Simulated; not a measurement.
Species: CH$_{4}$AlOSi, SMILES `O=[CH][Al-][SiH3]` (charge -1, multiplicity 3).

Q: Give a relaxed geometry from B3LYP-D3(BJ)/def2-TZVPD.

A: Several could match; the one computed here: the end point of this relaxation (other conformers can exist; outside a Z-matrix the atoms follow the SMILES, hydrogens last).
Z-matrix (Å, degrees):
```
Al
C 1 1.9902
O 2 1.2348 1 134.30
H 2 1.1342 3 116.63 1 -180.00
Si 1 2.4976 2 109.84 4 -0.07
H 5 1.5049 1 116.03 2 -0.32
H 5 1.5052 6 103.07 4 127.49
H 5 1.5053 6 103.07 7 105.46
```
